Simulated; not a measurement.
`B1C=C1` + `CC[Si]C` → `CB1C=C1` + `C[Si]C`  (redistribution)

Calculated with an electronic-structure code (gas phase, PBE0-D4/def2-TZVP geometries, no zero-point term in ΔE). CBS: MP2 limit from def2 TZ/QZ plus the TZ coupled-cluster correction, frozen cores. This one scheme is used for every species. DFT in def2-TZVPP. B3LYP here is the variant with VWN-RPA as its local correlation; programs differ in this. Each species was taken in one conformer, which may not be the lowest.

`B1C=C1`:

Cartesian coordinates in Å:
```
B -0.417 -0.664 -0.460
C 0.163 0.679 -0.347
C 0.199 -0.103 0.747
H -0.959 -1.527 -1.059
H 0.467 1.671 -0.651
H 0.546 -0.058 1.770
```

`CC[Si]C`:

```xyz
12

C     1.408    0.058    0.137
C     0.450   -1.116    0.288
Si   -1.329   -1.072   -0.386
C    -1.637    0.799   -0.404
H     0.992    0.977    0.557
H     2.362   -0.128    0.639
H     1.630    0.256   -0.915
H     0.239   -1.300    1.360
H     0.915   -2.051   -0.043
H    -1.415    1.249    0.571
H    -0.955    1.276   -1.122
H    -2.660    1.054   -0.683
```

`CB1C=C1`:

```xyz
9

C     0.606    0.713    1.137
B    -0.009   -0.047   -0.067
C    -0.400   -0.165   -1.483
C    -0.705   -1.196   -0.674
H    -0.189    1.285    1.630
H     1.021    0.040    1.890
H     1.374    1.430    0.839
H    -0.514    0.102   -2.526
H    -1.184   -2.163   -0.748
```

`C[Si]C`:

Cartesian coordinates in Å:
```
C 0.832 0.423 -1.082
Si 0.962 0.284 0.805
C -0.773 -0.405 1.132
H 0.994 -0.600 -1.460
H 1.601 1.055 -1.529
H -0.156 0.731 -1.439
H -1.121 -1.113 0.372
H -0.892 -0.841 2.125
H -1.447 0.465 1.076
```

Is it downhill or uphill in electronic energy at CCSD(T)/CBS, and by how much? (An estimate is asked.)

The program gave: Downhill: ΔE = -58.1 kJ/mol.

What do these levels give: LDA (SPW92), revPBE-D4, B3LYP-D4, r2SCANh-D4, BHLYP-D4, PBE0, r2SCANh, LC-ωPBE, CCSD/def2-SVP, HF/def2-TZVPP, HF/def2-QZVPP, HF/CBS(def2)? (An estimate is asked.)

The calculation gave: LDA (SPW92) -61.5, revPBE-D4 -58.1, B3LYP-D4 -59.6, r2SCANh-D4 -62.9, BHLYP-D4 -59.2, PBE0 -63.5, r2SCANh -63.7, LC-ωPBE -62.5, CCSD/def2-SVP -55.2, HF/def2-TZVPP -60.4, HF/def2-QZVPP -60.2, HF/CBS(def2) -60.2 kJ/mol.

What do rigid-rotor, harmonic-oscillator terms from PBE0-D4/def2-TZVP frequencies (298.15 K, 1 bar) make of the CCSD(T)/CBS value? (An estimate is asked.)

Computed: ΔZPE = -1.5 kJ/mol, ΔH = -58.3 kJ/mol, ΔS = 18 J/(mol·K), ΔG = -63.6 kJ/mol. Modes under 50 cm⁻¹ make the entropy rough.

Largest T1 diagnostic among the species: 0.012.

The D4 term adds +4.2 kJ/mol with B3LYP and +2.3 kJ/mol with PBE0; it sums over pairs of atoms, weighted by their polarisabilities, and B3LYP, whose exchange is more repulsive, gets the larger term. Leaving LDA and LC-ωPBE aside and taking each functional with its dispersion term where it has one, the values, not all of them listed here, spread over 8.9 kJ/mol, from B97M-V to ωB97X-V.

Wall times of runs on species here (6 to 12 atoms): LC-wPBE/def2-TZVPP single point (2 runs), 0.9 to 1.9 s each; PBE-D4/def2-TZVPP single point (4 runs), 0.9 to 2.4 s each; B3LYP-D4/def2-TZVPP single point (4 runs), 1.2 to 4.6 s each; wB97X-V/def2-TZVPP single point (4 runs), 2.6 to 7 s each; MP2/def2-QZVPP single point (3 runs), 12 to 29 s each; CCSD(T)/def2-QZVPP single point, 4.5 min. They ran on 2 threads of Arm Neoverse V2 or Intel Xeon Platinum 8375C (where recorded). Some hosts were shared with other jobs. The program was a development build.
